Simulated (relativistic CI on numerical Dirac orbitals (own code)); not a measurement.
## Ions with 45 electrons, At⁴⁰⁺ to Lr⁵⁸⁺

Method of calculation: Dirac-Coulomb-Breit CI, orbitals from a KLI potential per configuration, QED by a radiative potential, unscaled Slater integrals (own radial code, finite nucleus).

Configuration list (outside the closed core [Ar] 3d10): 4s2 4p6 4d9, 4s2 4p6 4d8 5s, 4s2 4p5 4d10, 4s2 4p6 4d8 4f, 4s 4p6 4d10, 4s2 4p6 4d8 5p, 4s2 4p5 4d9 4f. Levels of other configurations are missing.

Energies above each ion's lowest level, in eV. Levels are followed by their leading LS label, which can pass from one level to another where the coupling changes.

```
  Ion  4s2 4p6 4d9 2D_5/2  4s2 4p6 4d9 2D_3/2  4s2 4p6 4d8 4f 4F°_7/2  4s2 4p6 4d8 4f 2I°_13/2  4s2 4p6 4d8 4f 4G°_9/2  4s2 4p6 4d8 4f 2F°_5/2  4s2 4p6 4d8 4f 4H°_11/2
At⁴⁰⁺                   0              35.852                  246.52                   249.97                  250.55                  250.56                   252.45
Rn⁴¹⁺                   0              38.204                  251.46                   254.89                  255.56                  255.59                   257.47
Fr⁴²⁺                   0              40.669                   256.4                    259.8                  260.56                  260.61                   262.47
Ra⁴³⁺                   0              43.252                  261.33                   264.71                  265.56                  265.62                   267.48
Ac⁴⁴⁺                   0              45.956                  266.26                   269.62                  270.54                  270.64                   272.48
Th⁴⁵⁺                   0              48.785                  271.19                   274.52                  275.53                  275.65                   277.47
Pa⁴⁶⁺                   0              51.743                  276.12                   279.42                   280.5                  280.66                   282.46
Cm⁵¹⁺                   0              68.613                  300.74                    303.9                  305.33                  297.85                   307.39
Bk⁵²⁺                   0              72.433                  305.67                   308.79                  310.29                  302.68                   312.37
Cf⁵³⁺                   0              76.412                  310.59                   313.68                  315.25                  307.51                   317.35
Es⁵⁴⁺                   0              80.555                  315.52                   318.58                   320.2                  312.34                   322.33
Fm⁵⁵⁺                   ?                   ?                       ?                        ?                       ?                       ?                        ?
Md⁵⁶⁺                   0              89.349                  325.37                   328.36                  330.11                     322                   332.28
No⁵⁷⁺                   0              94.011                   330.3                   333.25                  335.06                  326.83                   337.26
Lr⁵⁸⁺                   0              98.855                  335.22                   338.14                  340.01                  331.67                   342.24
```

Task: Fill in the row of Fm⁵⁵⁺.

Result: 4s2 4p6 4d9 2D_5/2 0, 4s2 4p6 4d9 2D_3/2 84.866, 4s2 4p6 4d8 4f 4F°_7/2 320.44, 4s2 4p6 4d8 4f 2I°_13/2 323.47, 4s2 4p6 4d8 4f 4G°_9/2 325.16, 4s2 4p6 4d8 4f 2F°_5/2 317.17, 4s2 4p6 4d8 4f 4H°_11/2 327.31 (eV).

The lowest level keeps the configuration 4s2 4p6 4d9 and J = 5/2 throughout.

Timing: 15 timed runs behind this took 0.25 to 0.26 s of wall time each (median 0.25 s), on one thread (processor not recorded).
